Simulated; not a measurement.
Results of a calculation; reference values are marked as such.
Dynamic dipole polarisability and lines of the rutherfordium ion Rf2+, [Rn] 5f14 7s2. Code: a radial shooting solver on a logarithmic mesh with Libxc functionals. Model: scalar-relativistic Kohn-Sham, LB94 model potential, spin-polarised, spherical densities, finite nucleus; Fermi nuclear charge, rms radius of each element as measured or else 0.836 A^(1/3) + 0.57 fm. Time-dependent linear response with the Hartree and adiabatic LDA kernel, continuum included through the Sternheimer equations, no spin-orbit coupling, so fine structure and intercombination lines are absent. Lines are the poles of the dipole polarisability below minus the highest occupied eigenvalue, found on a grid refined at the orbital gaps; the lowest seven at most are given, and weak or close lines can be missed. The first line takes the name of the lowest orbital gap if no other gap lies below it; otherwise a line is named after a gap within 0.6 % of it, if that gap stands alone.

photon energy (eV)  alpha (bohr^3)
0                            23.86
2.112                        24.93
4.647                        30.39
7.182                        52.90
9.717                       -188.9
12.252                      -20.27
14.787                      -6.356
17.322                      -2.599
19.857                       6.285
22.392                      -6.020
24.926                      0.1186

Lines (eV, oscillator strength): 9.269 (133.8 nm, 7s-7p), f = 2.23; 16.965 (73.08 nm, 7s-8p), f = 0.0284; 20.307 (61.05 nm, 7s-9p), f = 0.0137; 21.099 (58.76 nm, unassigned), f = 0.447. Higher lines, where found, are left out when the end of the mesh affects them. Those listed give 84 % of the static polarisability (sum of f/w^2). Orbital energy gaps for comparison: 7s-7p 8.425 eV; 7s-8p 17.018 eV; 5f-6d 19.412 eV; 7s-9p 20.382 eV. At laser wavelengths: 1550 nm 24.01, 1064 nm 24.17, 780 nm 24.45, 532 nm 25.18, 355 nm 27.08, 266 nm 30.44, 193 nm 41.76 bohr^3.

Time and hardware: the run behind this needed 19 s of wall time on one thread (processor not recorded).
